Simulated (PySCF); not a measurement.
Intended: C$_{4}$H$_{10}$O$_{2}$Sb (SMILES CC[O][Sb][O]CC), doublet, at a GFN2-xTB geometry (the spin is typed, not shown lowest) (all electrons, no relativity), MN15/STO-3G in PySCF.

Here is a job for PySCF.
```python
from pyscf import gto, scf, dft

mol = gto.Mole()
mol.atom = '''
    Sb    0.01903224    0.85141904    0.06522443
    O    -1.82143010    0.10978526    0.23453861
    C    -2.03132903   -1.21573157    0.62888333
    C    -1.74794631   -1.43629786    2.10800080
    H    -3.08661315   -1.41676963    0.41295762
    H    -1.41615642   -1.89398707    0.03069935
    H    -2.32130188   -0.73263510    2.70680871
    H    -2.01237606   -2.45122940    2.39248186
    H    -0.68752679   -1.27646212    2.29746013
    O     0.78443594   -0.96913059   -0.40384579
    C     2.09898905   -1.12732610   -0.83480420
    C     2.40917315   -0.40253832   -2.13770755
    H     2.80607697   -0.80639403   -0.05745869
    H     2.22535779   -2.20740676   -0.97816850
    H     2.35570836    0.67478678   -1.98542882
    H     3.40634502   -0.66379882   -2.48166046
    H     1.68247385   -0.68234915   -2.89591404
'''
mol.basis = 'sto-3g'
mol.spin = 1
mol.verbose = 4
mol.build()

mf = dft.UKS(mol)
mf.xc = 'mn15'
mf.disp = 'd3-bj'
mf.kernel()
mf.analyze()
```

It wrote (shortened):

```
number of NR pGTOs = 201
number of NR cGTOs = 67
basis = sto-3g
ecp = {}

******** <class 'pyscf.dft.uks.UKS'> ********
method = UKS
initial guess = minao
damping factor = 0
level_shift factor = 0
DIIS = <class 'pyscf.scf.diis.CDIIS'>
diis_start_cycle = 1
diis_space = 8
diis_damp = 0
SCF conv_tol = 1e-09
SCF conv_tol_grad = None
SCF max_cycles = 50
direct_scf = True
direct_scf_tol = 1e-13
number electrons alpha = 51  beta = 50
XC library pyscf.dft.libxc version 7.1.2
    S. Lehtola, C. Steigemann, M. J. T. Oliveira, and M. A. L. Marques,  SoftwareX 7, 1–5 (2018)
XC functionals = mn15
    H. S. Yu, X. He, S. L. Li, and D. G. Truhlar,  Chem. Sci. 7, 5032–5051 (2016)
    H. S. Yu, X. He, S. L. Li, and D. G. Truhlar,  Chem. Sci. 7, 5032–5051 (2016)
radial grids:
    Treutler-Ahlrichs [JCP 102, 346 (1995); DOI:10.1063/1.469408] (M4) radial grids

becke partition: Becke, JCP 88, 2547 (1988); DOI:10.1063/1.454033
pruning grids: <function nwchem_prune>
grids dens level: 3
symmetrized grids: False
atomic radii adjust function: <function treutler_atomic_radii_adjust>
small_rho_cutoff = 0
Set gradient conv threshold to 3.16228e-05
tot grids = 204680
Traceback (most recent call last):
  File "input.py", line 31, in <module>
  File "<string>", line 2, in kernel
  File "site-packages/pyscf/scf/hf.py", line 2099, in scf
  File "site-packages/pyscf/scf/hf.py", line 133, in kernel
  File "site-packages/pyscf/scf/hf.py", line 311, in energy_tot
  File "site-packages/pyscf/scf/dispersion.py", line 256, in check_disp
ValueError: Unknown dispersion version d3-bj.
```

Q: Find the mistake and give the fix.

A: The dispersion key is misspelt. The program stops before any SCF cycle: `ValueError: Unknown dispersion version d3-bj.`. Mend: drop it, as the mended run does, or spell it d3bj.
```diff
 mf.xc = 'mn15'
-mf.disp = 'd3-bj'
 mf.kernel()
```
The mended run converges to -6552.89585 Eh.
